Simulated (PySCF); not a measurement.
Substituent effects on chemical shifts

Parent skeleton `[CH2:1]=[CH:2][SiH2:3][O:4][C:5]([CH3:6])=[S:7]`; one hydrogen on atom 2 is replaced by X. Hydrogens on one atom are averaged.

Calculated, not measured (PySCF): GIAO PBE0/pcSseg-1 shieldings, coordinates at the GFN2-xTB level. Fast rotation and ring inversion assumed for equivalent nuclei, no solvent model, non-relativistic Hamiltonian, one computed conformer.

Referencing at the same level of theory: $^{13}$C (σ = 186.93 ppm), $^{29}$Si (σ = 349.16 ppm), $^{1}$H (σ = 31.72 ppm) against TMS; $^{17}$O (σ = 336.08 ppm) against H2O; $^{33}$S (σ = 503.73 ppm) against CS2.

Parent (X = H): C1 144.9, C2 140.7, Si3 -36.2, O4 267.5, C5 233.9, C6 37.3, S7 496.4, H(C1) 6.36, H(Si3) 5.35 ppm. Effects are Δδ = δ(X) − δ(H), positive for deshielding.

Known members:
```json
{"X": "CH2OCH3", "C1": "-11.4", "C2": "+14.7", "Si3": "-8.6", "O4": "+4.6", "C5": "-0.5", "C6": "+0.0", "S7": "-10.7", "H(C1)": "-0.16", "H(Si3)": "-0.13"}
{"X": "SCH3", "C1": "-22.0", "C2": "+5.7", "Si3": "-1.6", "O4": "-3.0", "C5": "+1.0", "C6": "+0.5", "S7": "-0.5", "H(C1)": "-0.69", "H(Si3)": "-0.07"}
{"X": "OCH3", "C1": "-44.5", "C2": "+28.9", "Si3": "-2.8", "O4": "-7.0", "C5": "+0.2", "C6": "+0.4", "S7": "+0.8", "H(C1)": "-1.61", "H(Si3)": "-0.29"}
{"X": "cPr", "C1": "-10.3", "C2": "+11.5", "Si3": "-4.1", "O4": "-4.3", "C5": "-0.6", "C6": "+0.0", "S7": "+0.7", "H(C1)": "-0.19", "H(Si3)": "-0.04"}
{"X": "C2H5", "C1": "-14.4", "C2": "+10.4", "Si3": "-1.3", "O4": "-3.8", "C5": "-0.6", "C6": "-0.1", "S7": "-0.7", "H(C1)": "-0.21", "H(Si3)": "-0.10"}
```

Four more derivatives gave (Δδ, ppm):
| compound | C1 | C2 | Si3 | O4 | C5 | C6 | S7 | H(C1) | H(Si3) |
| --- | --- | --- | --- | --- | --- | --- | --- | --- | --- |
| 1 | +13.1 | +11.4 | +0.6 | +2.2 | +2.1 | +0.6 | -9.9 | +0.77 | +0.09 |
| 2 | -7.5 | +22.8 | -1.2 | -9.8 | -0.3 | -0.5 | +6.0 | +0.62 | +0.16 |
| 3 | +4.8 | -7.7 | -3.0 | +5.1 | +0.0 | -0.6 | -15.9 | +0.14 | -0.08 |
| 4 | -23.1 | +21.9 | -12.5 | -30.2 | +1.3 | +1.5 | +94.0 | -0.47 | +0.13 |

Their substituents are CHO, OCHO, SOCH3, ethynyl. Which is which?

Results:

1: X = CHO (C=C(C=O)[SiH2]OC(C)=S); 2: X = SOCH3 (C=C([SiH2]OC(C)=S)[S@@](C)=O); 3: X = ethynyl (C#CC(=C)[SiH2]OC(C)=S); 4: X = OCHO (C=C(OC=O)[SiH2]OC(C)=S).

Unscaled 17O shifts of doubly bonded oxygen tend to come out too high, by tens of ppm or more. Experimental scales use liquid or dissolved standards, which lie at an offset from isolated H2O (liquid H2O: subtract about 36 ppm).

Cost: 10 timed runs behind this (PBE0/pcSseg-1 NMR shielding; inputs of 15 to 22 atoms) took 41 s to 3.1 min of wall time each (median 82 s), on one thread of various Arm Neoverse and Intel Xeon processors. The hosts were shared, so the times are rough.
